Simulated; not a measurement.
A further run on Pd(allyl)(malonaldehydate) (C6H8O2Pd).

```yaml
crystal:
  periodic: [false, false, false]
  atoms:
    - {symbol: C, position_ang: [-0.756844, -0.958543, 2.193290]}
    - {symbol: C, position_ang: [-0.393074, 0.389105, 2.481454]}
    - {symbol: C, position_ang: [0.943403, 0.789677, 2.188715]}
    - {symbol: C, position_ang: [0.903549, 0.859513, -2.237823]}
    - {symbol: C, position_ang: [0.028021, -0.035596, -2.883403]}
    - {symbol: C, position_ang: [-0.845596, -0.928738, -2.232427]}
    - {symbol: O, position_ang: [1.067313, 1.054529, -0.989357]}
    - {symbol: O, position_ang: [-1.032747, -1.093196, -0.982927]}
    - {symbol: Pd, position_ang: [-0.003027, 0.005070, 0.459046]}
    - {symbol: H, position_ang: [-0.038412, -1.779869, 2.364192]}
    - {symbol: H, position_ang: [-1.819604, -1.247702, 2.195516]}
    - {symbol: H, position_ang: [-1.173595, 1.148375, 2.666873]}
    - {symbol: H, position_ang: [1.785096, 0.095547, 2.360872]}
    - {symbol: H, position_ang: [1.202233, 1.860254, 2.187628]}
    - {symbol: H, position_ang: [1.552005, 1.485326, -2.898947]}
    - {symbol: H, position_ang: [0.041429, -0.051992, -3.982945]}
    - {symbol: H, position_ang: [-1.460159, -1.591760, -2.889758]}
basis:
  gaussian: {orbitals: def2-SVPD}
hamiltonian: {xc: {name: BLYP}}
output: {forces: true}
```

```sh
$ dft run in.yaml --threads 4 --pin off --events-out ev --progress --plain --max-ram 4787MiB
```

Output, abridged:

```
Functional definition: BLYP
  name "BLYP"
  cite "Becke, Phys. Rev. A 38, 3098 (1988) doi:10.1103/PhysRevA.38.3098"
  cite "Lee, Yang & Parr, Phys. Rev. B 37, 785 (1988) doi:10.1103/PhysRevB.37.785"
  parameter beta = 0.0042
  parameter a = 0.04918
  parameter b = 0.132
  parameter c = 0.2533
  parameter d = 0.349
  exchange = b88_x(beta = beta)
  correlation = lyp_c(a = a, b = b, c = c, d = d)
2186 factors; their error is unknown
mean field evaluation 1: about -13896.9373 eV, gradient 9.0e1 eV
mean field evaluation 2: about -13848.0480 eV, gradient 1.7e2 eV
mean field evaluation 4: about -13914.9016 eV, gradient 1.8e1 eV
mean field evaluation 8: about -13915.5371 eV, gradient 3.1e-1 eV
mean field evaluation 16: about -13915.3999 eV, gradient 1.0e-2 eV
mean field -13915.39989528 eV, -511.3815139547 hartree, gradient 4.2e-5 eV, S^2 0.000000; 0 other end points of the search recorded, 0 dependent functions left out
the calculation of the forces begins
reference -13915.40038314 eV, -511.3815318831 hartree; 39, 39 occupied and 225, 225 virtual orbitals, 2186 factors
Total energy: -13915.40038314 eV, -511.3815318831 hartree
Atom 0 at    -0.756844    -0.958543     2.193290 Å, force    -0.155576    -0.303664     0.249664 eV/Å
Atom 1 at    -0.393074     0.389105     2.481454 Å, force    -0.188961     0.187930     0.353156 eV/Å
Atom 2 at     0.943403     0.789677     2.188715 Å, force     0.296652     0.165491     0.251272 eV/Å
Atom 3 at     0.903549     0.859513    -2.237823 Å, force     0.217153     0.201379    -0.385369 eV/Å
Atom 4 at     0.028021    -0.035596    -2.883403 Å, force    -0.000078    -0.001139    -0.146876 eV/Å
Atom 5 at    -0.845596    -0.928738    -2.232427 Å, force    -0.202892    -0.217898    -0.387573 eV/Å
Atom 6 at     1.067313     1.054529    -0.989357 Å, force     0.138644     0.136613     0.108813 eV/Å
Atom 7 at    -1.032747    -1.093196    -0.982927 Å, force    -0.130478    -0.143668     0.111987 eV/Å
Atom 8 at    -0.003027     0.005070     0.459046 Å, force     0.029912    -0.031471    -0.375732 eV/Å
Atom 9 at    -0.038412    -1.779869     2.364192 Å, force    -0.100524     0.080183    -0.010287 eV/Å
Atom 10 at    -1.819604    -1.247702     2.195516 Å, force     0.106236     0.021912     0.024784 eV/Å
Atom 11 at    -1.173595     1.148375     2.666873 Å, force     0.099588    -0.095880    -0.005147 eV/Å
Atom 12 at     1.785096     0.095547     2.360872 Å, force    -0.083233     0.096843    -0.011599 eV/Å
Atom 13 at     1.202233     1.860254     2.187628 Å, force    -0.017998    -0.107328     0.024710 eV/Å
Atom 14 at     1.552005     1.485326    -2.898947 Å, force    -0.073277    -0.065449     0.055929 eV/Å
Atom 15 at     0.041429    -0.051992    -3.982945 Å, force    -0.002590     0.002678     0.085693 eV/Å
Atom 16 at    -1.460159    -1.591760    -2.889758 Å, force     0.067423     0.073468     0.056577 eV/Å
Dipole moment:    -0.023750     0.022676     0.156848 e Å
```

It took 5.5 s on 4 threads of Intel Xeon on a shared host.

In the def2 sets Pd takes a core potential; there is no spin–orbit coupling. The restricted singlet is unstable towards broken spin symmetry in Hartree–Fock (as tested in another run); at RKS BLYP/def2-SVPD this wasn't settled.
